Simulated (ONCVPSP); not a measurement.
**Configuration tests for barium (Ba) (ONCV)**

- Element: barium
- Generator: ONCVPSP 4.0.1
- Type: optimised norm-conserving Vanderbilt (ONCV)
- Functional: BLYP
- Relativity: scalar-relativistic
- Frozen core: [Kr] 4d10
- Valence charge: 10
- Reference configuration: 5s2 5p6 6s2
- Partial waves: 5s+6s: rc 2.80 bohr, ncon 4, nbas 7, qcut 5.5 1/bohr, 2 projectors; 5p: rc 2.30 bohr, ncon 4, nbas 7, qcut 5.1 1/bohr, 2 projectors, debl 3 Ha; d scattering state at 0.02 Ha: rc 2.55 bohr, ncon 5, nbas 8, qcut 4 1/bohr, 2 projectors, debl 2.6 Ha
- Local potential: polynomial inside 1.55 bohr (lpopt 5, dvloc0 -1 Ha)
- Core correction: Teter function, fcfact 2, rcfact 1.1

In the d channel the program set the typed energies aside and used 0.050, 2.650 Ha.

Energies are relative to the spin-unpolarised reference configuration 5s2 5p6 6s2; without spin polarisation the order of configurations can differ from experiment.

```json
{"valence configuration": "5s2 5p6 6s1", "charge": "+1", "ΔE all-electron (eV)": "5.273", "error AE − PS (meV)": "-0.4"}
{"valence configuration": "5s2 5p6 6s0", "charge": "+2", "ΔE all-electron (eV)": "15.338", "error AE − PS (meV)": "-2.6"}
{"valence configuration": "5s2 5p6 6s1.5", "charge": "+0.5", "ΔE all-electron (eV)": "2.072", "error AE − PS (meV)": "-0.2"}
{"valence configuration": "5s2 5p6 6s0 6p2", "charge": "0", "ΔE all-electron (eV)": "4.310", "error AE − PS (meV)": "+2.1"}
```

Levels in the configuration 5s2 5p6 6s1.5:

| level | all-electron (eV) | pseudo (eV) |
| --- | --- | --- |
| 5s | -36.130 | -36.131 |
| 5p | -21.148 | -21.148 |
| 6s | -5.247 | -5.247 |

Note: ghosts flagged at negative energy: s at -0.05 eV; GHOST(+) flagged for p at 138.2 eV. A true bound ghost makes a file unfit for plane-wave use.

The ONCVPSP run behind this took 5.6 s of wall time on one thread (processor not recorded).
